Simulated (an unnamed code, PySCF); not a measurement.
C₃H₈AlF, singlet, geometry from GFN2-xTB (such geometries of metal compounds can be far from the true shape), with bond 3-1 at 1.4 times its length. Base run: CASSCF(2,3)/STO-3G run with PySCF.

Input for PySCF:
```python
from pyscf import gto, scf, mcscf
import numpy

mol = gto.M(
    atom='''
Al   -0.23000158    1.24903690    0.39225132
F     0.51605663    2.64409839    0.86081462
H    -2.36518492    1.43535849    0.38697249
C     0.61333053   -0.47738669   -0.13396579
C    -0.55605241   -1.41610518   -0.46952017
C    -0.08267945   -2.80046063   -0.89763413
H     1.22896870   -0.93105010    0.65517720
H     1.27936774   -0.40051912   -1.00462836
H    -1.20983605   -1.50680076    0.40359303
H    -1.15907924   -0.97250374   -1.26799484
H     0.54688648   -2.73067813   -1.78266151
H    -0.92913845   -3.44364249   -1.12891943
H     0.49588224   -3.26757971   -0.10292509
''',
    basis='sto-3g',
    verbose=4,
)

mf = scf.RHF(mol)
mf.kernel()
mc = mcscf.CASSCF(mf, 3, 2)
mc.fix_spin_(ss=0.0)
mc.kernel()
occ = numpy.linalg.eigvalsh(mc.fcisolver.make_rdm1(mc.ci, mc.ncas, mc.nelecas))[::-1]
ss = mc.fcisolver.spin_square(mc.ci, mc.ncas, mc.nelecas)[0]
print('natural occupations', occ.round(4), ' <S^2>', round(ss, 4))
```

Programs used: unnamed code, PySCF; a row that names a program was run with it.

Each row names what was changed in the base input (with any setting that the change needs).

| change | ΔE vs base (mEh) | natural occupations | <S^2> of the state |
|---|---|---|---|
| base | 0.000 | 1.88 0.12 0.00 | 0.00 |
| start = MP2 natural orbitals | 0.063 | 1.88 0.12 0.00 | 0.00 |
| correction = SC-NEVPT2 | -198.9 | 1.88 0.12 0.00 | 0.00 |
| active space = 6 electrons, 7 orbitals | [?] | [?] | 0.00 |
| solver = newton | 0.000 | 1.88 0.12 0.00 | 0.00 |
| active space = 8 electrons, 8 orbitals | [?] | [?] | 0.00 |
| conv_tol = 1e-5 | 0.000 | 1.88 0.12 0.00 | 0.00 |
| code = unnamed; correction = SC-NEVPT2, all electrons | -198.7 | - | - |
| state_average = 2 states | [?] | - | - |
| active space = 6 electrons, 4 orbitals | -0.504 | 2.00 2.00 1.88 0.12 | 0.00 |
| code = unnamed | 0.009 | - | - |

Complete the blanks.


- active space = 6 electrons, 7 orbitals, ΔE vs base (mEh): -27.839
- active space = 6 electrons, 7 orbitals, natural occupations: 1.99 1.97 1.88 0.12 0.02 0.02 0.00
- active space = 8 electrons, 8 orbitals, ΔE vs base (mEh): -33.991
- active space = 8 electrons, 8 orbitals, natural occupations: 1.99 1.98 1.97 1.88 0.12 0.03 0.02 0.00
- state_average = 2 states, ΔE vs base (mEh): 2.453

Active orbitals are taken around the Fermi level unless the row says otherwise; CASSCF can end in different local minima, and two programs can end on different orbitals. State-averaged rows give the lowest state.
